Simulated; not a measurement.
Values are calculated unless marked as measured or tabulated.
Species: the astatine anion At-. Configuration: [Rn]. Code: a radial shooting solver on a logarithmic mesh with Libxc functionals. Model: scalar-relativistic Kohn-Sham, PBE, spin-polarised, spherical densities, finite nucleus; Fermi nuclear charge, rms radius 5.5391 fm; hard spherical wall at 12 bohr.

Normalised radial functions P(r) = r R(r), r in bohr:

r,6s
0.001517,0.0547
0.002072,0.0659
0.002854,0.0778
0.003899,0.0881
0.005369,0.0948
0.007335,0.0931
0.01002,0.0778
0.0138,0.0423
0.01885,-0.0135
0.02576,-0.0819
0.03547,-0.1374
0.04846,-0.1331
0.0662,-0.0364
0.09116,0.1252
0.1245,0.2054
0.1715,0.0595
0.2343,-0.2139
0.3201,-0.2587
0.4408,0.1012
0.6022,0.4282
0.8228,0.2226
1.133,-0.4009
1.548,-0.8088
2.115,-0.7458
2.912,-0.4198
3.979,-0.1544
5.479,-0.0339
7.485,-0.0043
10.23,-0.0003

6s: eigenvalue -12.123 eV, 5 radial nodes at r = 0.0176, 0.0714, 0.184, 0.411, 0.930 bohr, <r> = 1.98 bohr, 90 % of the charge inside 2.88 bohr.

Timing: the calculation behind this needed 0.36 s on one thread (processor not recorded).
